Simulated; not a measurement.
Lv, 116 electrons, occupied as [Rn] 5f14 6d10 7s2 7p4 (a chosen configuration; the ground configuration is not known). All-electron calculation, Dirac Kohn-Sham, PBE, spin-unpolarised, spherical densities, finite nucleus; open shells are shared between the two j in proportion to 2j + 1; Fermi nuclear charge, rms radius 6.12 fm (estimated from 0.836 A^(1/3) + 0.57 fm). Program: a radial shooting solver on a logarithmic mesh with Libxc functionals.

Radial electron density D(r) = 4 pi r^2 rho(r):

| r (bohr) | D(r) (e/bohr) |
|---|---|
| 0.0004332 | 40.45 |
| 0.0005966 | 57.06 |
| 0.0008282 | 79.05 |
| 0.001141 | 105.6 |
| 0.001571 | 136.5 |
| 0.00218 | 170.0 |
| 0.003003 | 199.5 |
| 0.004135 | 218.5 |
| 0.00574 | 219.9 |
| 0.007905 | 203.6 |
| 0.01089 | 184.0 |
| 0.01499 | 184.8 |
| 0.02081 | 215.0 |
| 0.02866 | 236.8 |
| 0.03947 | 214.9 |
| 0.05479 | 199.9 |
| 0.07546 | 237.1 |
| 0.1039 | 220.4 |
| 0.1442 | 171.3 |
| 0.1986 | 192.3 |
| 0.2736 | 133.2 |
| 0.3798 | 81.27 |
| 0.523 | 78.88 |
| 0.7202 | 47.49 |
| 0.9998 | 26.29 |
| 1.377 | 14.85 |
| 1.896 | 6.964 |
| 2.632 | 2.758 |
| 3.625 | 1.022 |
| 4.992 | 0.2916 |
| 6.929 | 0.04539 |
| 9.543 | 0.003067 |

D(r) has 5 maxima, at r = 0.00497, 0.0287, 0.0844, 0.199, 0.456 bohr, and minima at 0.0128, 0.0506, 0.145, 0.389 bohr, inside which lie 2.33, 10.42, 30.32, 63.83 electrons.

The calculation behind this took 0.27 s on one thread (processor not recorded).
